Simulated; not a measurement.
Reaction (formal exchange of groups at a C–C bond): `CC[SiH2]S` + `CC` → `CCC[SiH2]S` + CH₄

Gas-phase electronic energies from the program, PBE0-D4/def2-TZVP geometries. CCSD(T)/CBS is the MP2 limit (def2-TZVPP, def2-QZVPP) plus CCSD(T) − MP2 in def2-TZVPP, frozen cores. This one scheme is used for every species. DFT in def2-TZVPP. One conformer a species, not always the lowest.

`CC[SiH2]S`:

Cartesian coordinates in Å:
```
C 0.062 -0.730 1.570
C -0.294 -0.644 0.087
Si 0.461 0.848 -0.753
S 0.007 0.949 -2.845
H 1.142 -0.811 1.717
H -0.277 0.154 2.116
H -0.398 -1.602 2.041
H 0.040 -1.539 -0.448
H -1.380 -0.598 -0.045
H 0.009 2.088 -0.064
H 1.945 0.788 -0.712
H -1.316 1.098 -2.664
```

`CC`:

Cartesian coordinates in Å:
```
C -0.259 -0.708 -0.091
C 0.259 0.708 0.091
H 0.332 -1.426 0.483
H -1.296 -0.798 0.241
H -0.222 -1.015 -1.139
H -0.332 1.426 -0.483
H 1.296 0.798 -0.241
H 0.222 1.015 1.139
```

`CCC[SiH2]S`:

Cartesian coordinates in Å:
```
C 1.548 1.251 -0.993
C 0.826 0.258 -0.096
C -0.622 0.023 -0.515
Si -1.532 -1.232 0.533
S -1.641 -0.670 2.600
H 1.044 2.221 -0.985
H 2.579 1.407 -0.669
H 1.571 0.899 -2.028
H 1.369 -0.694 -0.097
H 0.850 0.622 0.937
H -0.662 -0.332 -1.553
H -1.182 0.964 -0.488
H -2.953 -1.347 0.118
H -0.870 -2.560 0.414
H -0.324 -0.810 2.823
```

CH₄:

Cartesian coordinates in Å:
```
C 0.000 0.000 0.000
H -0.309 0.116 -1.038
H 0.448 -0.984 0.138
H -0.869 0.098 0.650
H 0.730 0.770 0.250
```

```tsv
level	ΔE (kJ/mol)
ωB97X-V	-10.1
HF/CBS(def2)	-3.2
```

(1) What does CCSD(T)/CBS give? (Estimate.)

Largest T1 diagnostic among the species: 0.010.

## Answers

(1) The calculation gave: -11.9 kJ/mol. The listed levels differ from it by 1.8, 8.7 kJ/mol.

The D4 term adds −5.5 kJ/mol with B3LYP and −3.3 kJ/mol with PBE0; it sums over pairs of atoms, weighted by their polarisabilities, and B3LYP, whose exchange is more repulsive, gets the larger term. In def2-TZVPP, CCSD(T) changes the Hartree–Fock value by −8.1 kJ/mol (the triples alone add −1.6 kJ/mol) and MP2 changes it by −9.8 kJ/mol.

B3LYP here is the variant with VWN-RPA as its local correlation; programs differ in this.

CCSD(T)/CBS has its own doubt, a few kJ/mol and more with outer-core shells, so smaller differences from it don't rank the levels.

Wall-clock times of runs on species here (5 to 15 atoms): PBE0-D4/def2-TZVPP single point (4 runs), 0.25 to 3 s each on 2 to 4 threads, plus one NVIDIA H100 GPU for one of the runs; CCSD(T)/def2-TZVPP single point (4 runs), 0.55 to 68 s each on 2 to 4 threads, plus one NVIDIA H100 GPU for one of the runs; MP2/def2-QZVPP single point (2 runs), 4.8 to 23 s each on 2 to 4 threads, plus one NVIDIA H100 GPU for one of the runs; CCSD(T)/def2-QZVPP single point (2 runs), 4.8 s to 4.8 min each on 2 threads. They ran on AMD EPYC 7R13 or Intel Xeon Platinum 8259CL (where recorded). Some hosts and some GPUs were shared with other jobs. The program was a development build.
